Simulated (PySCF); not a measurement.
**Exercise with solution: chemical shift, span and skew from a shielding tensor**

Ga(H)2(OH)(MeCN) (C₂H₆GaNO), SMILES CC#N.[OH][GaH2] (of its parts, which are bonded in the computed structure), neutral, multiplicity 1. Atoms are numbered in the order given.

```xyz
11

Ga    -1.2151     0.2271     0.1429
H     -1.5478    -0.8176     1.2785
H     -1.8360     0.2401    -1.3172
O     -0.6433     1.8275     0.8277
H     -0.6451     2.5124     0.1357
C      3.2403    -1.4454    -0.6144
C      1.8689    -0.9876    -0.4848
N      0.7698    -0.6146    -0.3737
H      3.9302    -0.6980    -0.1745
H      3.4983    -1.5869    -1.6825
H      3.3713    -2.4088    -0.0828
```

Coordinates come from a PBE-D3(BJ)/def2-SVP optimisation. The structure was generated by enumeration; whether it is a known compound was not checked.

GIAO shieldings from PBE/pcSseg-1 run with PySCF, non-relativistic, no solvent. The symmetric part of the tensor of N8 has the principal values -160.2, -157.4, 318.0 ppm. The same nucleus in NH3 has σ = 267.0 ppm at this level (PySCF, at its B3LYP-D3(BJ)/def2-TZVP geometry).

### Question
Work out the isotropic shielding, the ¹⁵N shift against NH3, the span and the skew.

### Answer

σ(iso) = (σ11 + σ22 + σ33)/3 = 0.1 ppm. δ = σ(ref) − σ(iso) = 267.0 − (0.1) = 266.9 ppm.
Span Ω = σ33 − σ11 = 478.2 ppm. Skew κ = 3(σ(iso) − σ22)/Ω = 0.99, an axial tensor. Tumbling in solution averages the tensor to δ; in a static solid the shielding alone would spread this spin-1/2 line over Ω.
